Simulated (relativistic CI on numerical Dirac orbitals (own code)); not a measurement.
## Mc⁹³⁺: q coefficients and field-shift factors

Computed by Dirac-Coulomb-Breit CI, KLI orbitals optimised for each configuration, derivatives by finite differences, unscaled Slater integrals, QED left out (own radial code, finite nucleus).

Configurations in the expansion (outside the closed core [Ne] 3s2): 3p⁶3d⁴, 3p⁵3d⁵, 3p⁴3d⁶, 3p⁶3d³4p, 3p⁶3d²4s², 3p⁶3d²4s4p. Levels of other configurations are missing.

With x = (α/α₀)² − 1 an excitation energy changes as ω = ω₀ + qx; K = 2q/ω₀ is the relative enhancement. Terms are leading LS components, so labels can repeat. The field-shift factor is F = δν/δ⟨r²⟩ for the transition from the lowest level.

Lowest level 3p⁶3d⁴ ³P0.

```tsv
Level	ω₀ (cm⁻¹)	q (cm⁻¹)	F (GHz/fm²)
3p⁶3d⁴ ⁵D1	4452487	4.806e+06	1600
3p⁶3d⁴ ¹G4	4579219	4.741e+06	1600
3p⁶3d⁴ ¹D2	4676454	4.789e+06	1610
3p⁶3d⁴ ³F3	4715173	4.785e+06	1610
3p⁶3d⁴ ⁵D2	9009938	9.614e+06	3200
3p⁵3d⁵ ³F°4	9017075	5.355e+06	2930
3p⁶3d⁴ ⁵D0	9035291	9.634e+06	3210
3p⁶3d⁴ ³H4	9039186	9.573e+06	3200
3p⁶3d⁴ ³H5	9089520	9.536e+06	3200
3p⁶3d⁴ ⁵D3	9089671	9.602e+06	3210
3p⁶3d⁴ ¹I6	9102991	9.493e+06	3200
3p⁵3d⁵ ³P°2	9110265	5.378e+06	2930
3p⁶3d⁴ ³F3	9228306	9.577e+06	3220
3p⁶3d⁴ ³G4	9231841	9.55e+06	3210
3p⁶3d⁴ ³D1	9233624	9.618e+06	3220
3p⁵3d⁵ ³D°3	9254029	5.388e+06	2950
3p⁶3d⁴ ³F2	9282032	9.585e+06	3220
3p⁶3d⁴ ³F2	9475968	9.622e+06	3240
3p⁶3d⁴ ³F4	9542881	9.607e+06	3240
3p⁵3d⁵ ³D°1	9674818	5.42e+06	2990
3p⁶3d⁴ ¹D2	9772262	9.651e+06	3270
3p⁶3d⁴ ¹S0	10056932	9.7e+06	3290
3p⁵3d⁵ ⁷P°4	13388246	1.016e+07	4540
```

At this charge energies of transitions that change n are usually good to better than 1 %, and those within a shell (Δn = 0) to a few per cent.

Which transition from the lowest level has the largest |K|?

3p⁶3d⁴ ⁵D1 at 4452487 cm⁻¹, K = 2.16.
